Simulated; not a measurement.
Species: neutral einsteinium. Configuration: [Rn] 5f11 7s2.

Method: scalar-relativistic Kohn-Sham, PBE, spin-unpolarised, spherical densities, point nucleus; hard spherical wall at 7 bohr; computed with a radial shooting solver on a logarithmic mesh with Libxc functionals.

Energy parts (hartree):
part                       energy
total                 -33830.9927
kinetic                41332.8928
electron-nucleus      -87080.6855
Hartree                12457.3698
exchange-correlation    -540.5698

Orbitals (lengths in bohr, moments of r in powers of bohr; r(max) is where P^2 peaks):
| orbital | occ. | eigenvalue (hartree) | <r^4> | r(max) | <1/r> | <r^2> |
|---|---|---|---|---|---|---|
| 1s | 2 | -5121.937 | 1.300e-07 | 0.007034 | 142.0 | 0.0002103 |
| 2s | 2 | -985.5548 | 0.00001715 | 0.04287 | 33.45 | 0.003113 |
| 2p | 6 | -793.7793 | 0.00001707 | 0.03757 | 26.56 | 0.002917 |
| 3s | 2 | -254.4690 | 0.0006040 | 0.1221 | 12.21 | 0.01999 |
| 3p | 6 | -202.1978 | 0.0007704 | 0.1269 | 10.31 | 0.02219 |
| 3d | 10 | -162.3258 | 0.0006016 | 0.1042 | 9.473 | 0.01861 |
| 4s | 2 | -67.46950 | 0.01176 | 0.2709 | 5.348 | 0.09082 |
| 4p | 6 | -50.47361 | 0.01709 | 0.2936 | 4.593 | 0.1086 |
| 4d | 10 | -35.28618 | 0.02103 | 0.2961 | 4.144 | 0.1175 |
| 4f | 14 | -19.82862 | 0.02163 | 0.2536 | 3.805 | 0.1117 |
| 5s | 2 | -15.38547 | 0.1934 | 0.5524 | 2.467 | 0.3723 |
| 5p | 6 | -9.96335 | 0.3294 | 0.6188 | 2.095 | 0.4814 |
| 5d | 10 | -4.79487 | 0.6401 | 0.6906 | 1.757 | 0.6522 |
| 6s | 2 | -2.10036 | 4.808 | 1.161 | 1.041 | 1.820 |
| 6p | 6 | -0.86497 | 14.35 | 1.420 | 0.7897 | 3.038 |
| 5f | 11 | -0.12990 | 7.452 | 0.8469 | 1.170 | 1.709 |
| 7s | 2 | -0.10948 | 240.0 | 3.196 | 0.3476 | 13.40 |
| 6d | 0 | 0.02202 | 176.6 | 2.383 | 0.4085 | 10.71 |
| 7p | 0 | 0.06388 | 406.9 | 4.124 | 0.2927 | 18.17 |
| 6f | 0 | 0.33835 | 528.4 | 4.665 | 0.2618 | 21.17 |

The highest occupied level is 7s at -2.979 eV. The pressure on the wall is 1.56 GPa.

The calculation behind this took 0.16 s on one thread (processor not recorded).
